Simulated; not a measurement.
Species: the gadolinium ion Gd54+. Configuration: [He] 2p6 3s2 (not the ground configuration).

Method: scalar-relativistic Kohn-Sham, PBE, spin-polarised, spherical densities, point nucleus; computed with a radial shooting solver on a logarithmic mesh with Libxc functionals.

Energy parts (eV):
| part | energy |
|---|---|
| total | -204353.45 |
| kinetic | 223532.67 |
| electron-nucleus | -440808.70 |
| Hartree | 15668.61 |
| exchange-correlation | -2746.03 |

Orbitals (lengths in bohr, moments of r in powers of bohr; r(max) is where P^2 peaks):
1s: occ. 2; eigenvalue (eV) -54720.44; <r^2> 0.0006523; <r^4> 1.130e-06; <r> 0.02187; r(max) 0.01390
2p: occ. 6; eigenvalue (eV) -11617.76; <r^2> 0.007749; <r^4> 0.0001160; <r> 0.07990; r(max) 0.06278
3s: occ. 2; eigenvalue (eV) -5165.058; <r^2> 0.05307; <r^4> 0.004093; <r> 0.2159; r(max) 0.2060

The highest occupied level is 3s at -5165.1 eV. The density falls to 0.001 e/bohr^3 at r = 0.59 bohr.

Cost: the calculation behind this took 0.11 s of wall time on one thread (processor not recorded).
